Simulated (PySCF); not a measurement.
Problem. What does the PBE0-D3(BJ)/def2-SVP structure of `[H]B([H])([H])<-[Se](C)C` (B(SeMe2)H3) look like in three dimensions?

Solution. 
```
atom  x, y, z in Å
B1     0.5626    0.7937   -1.5483
Se2    0.4626    0.6543    0.5141
C3     0.9387   -1.1998    0.7851
C4    -1.4415    0.4703    0.7894
H5     0.3699   -1.8168    0.0771
H6     0.7418   -1.4926    1.8246
H7     2.0112   -1.2865    0.5679
H8    -1.8316   -0.2722    0.0807
H9    -1.6474    0.1813    1.8282
H10   -1.8900    1.4496    0.5777
H11    1.7637    0.7239   -1.7576
H12    0.0856    1.8967   -1.7650
H13   -0.0951   -0.1541   -1.9517
```

Any rigid rotation of these coordinates is as good. Atoms count from 1 in this order. B1 (boron bonded to Se and 3 H) is distorted tetrahedral (angles from 102.4° to 115.6°). Se2 (selenium bonded to B and 2 C) is pyramidal (angles 101.3°, 101.1° and 97.5°, sum 299.9°, 0.92 Å off the plane of its three neighbours).

Bonds between heavy atoms (Å): B1–Se2 2.070, Se2–C3 1.933, Se2–C4 1.933.

Theory: PBE0-D3(BJ)/def2-SVP geometry optimisation, gas phase (PySCF).

Point group: Cs (every atom within 0.08 Å of its image). No frequency check.

The PBE0-D3(BJ)/def2-SVP geometry optimisation behind this (13 atoms in its input) took 1.7 min of wall time on one thread of AMD EPYC, with a peak memory of 0.5 GiB. The host was shared with other jobs, which can slow a run.
